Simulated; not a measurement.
All-electron atom: Sb4+ in [Kr] 4d10 5s1 (the NIST ground configuration).

Calculated with a radial shooting solver on a logarithmic mesh with Libxc functionals: Dirac Kohn-Sham, BLYP, spin-unpolarised, spherical densities, finite nucleus; Fermi nuclear charge, rms radius 4.6802 fm.

Energy parts (hartree):
total: -6480.53742
kinetic: 6838.49983
electron-nucleus: -15661.20656
Hartree: 2512.23692
exchange-correlation: -170.06762

Orbitals (lengths in bohr, moments of r in powers of bohr; <r^-3> diverges for s and p1/2; r(90%) holds 90 % of the orbital's charge):
orbital  occ.  eigenvalue (hartree)  r(90%)      <r^4>  <r^-3>     <r^2>
1s1/2       2             -1114.657  0.0511  3.125e-06       -  0.001094
2s1/2       2             -170.9130   0.189  0.0005386       -   0.01767
2p1/2       2             -160.0198   0.169  0.0003460       -   0.01311
2p3/2       4             -150.7607   0.177  0.0004094    4598   0.01441
3s1/2       2             -34.77111   0.486    0.02380       -    0.1249
3p1/2       2             -30.31632   0.483    0.02295       -    0.1197
3p3/2       4             -28.60807   0.499    0.02617   865.5    0.1281
3d3/2       4             -20.73463   0.478    0.02198   136.9    0.1092
3d5/2       6             -20.37953   0.483    0.02291   127.4    0.1117
4s1/2       2              -7.02914    1.14     0.7375       -    0.7055
4p1/2       2              -5.52038    1.22     0.9511       -    0.7872
4p3/2       4              -5.20237    1.26      1.091   161.2    0.8426
4d3/2       4              -2.80818    1.54      2.426   18.52     1.186
4d5/2       6              -2.76124    1.56      2.543   17.06     1.214
5s1/2       1              -1.83666    2.80      26.28       -     4.273

The highest occupied level is 5s1/2 at -49.978 eV. Summed over all electrons, <r^2> = 24.89 bohr^2, which gives a Langevin (diamagnetic) susceptibility term of -19.7 x 10^-6 cm^3/mol.

The run behind this needed 0.11 s of wall time on one thread (processor not recorded).
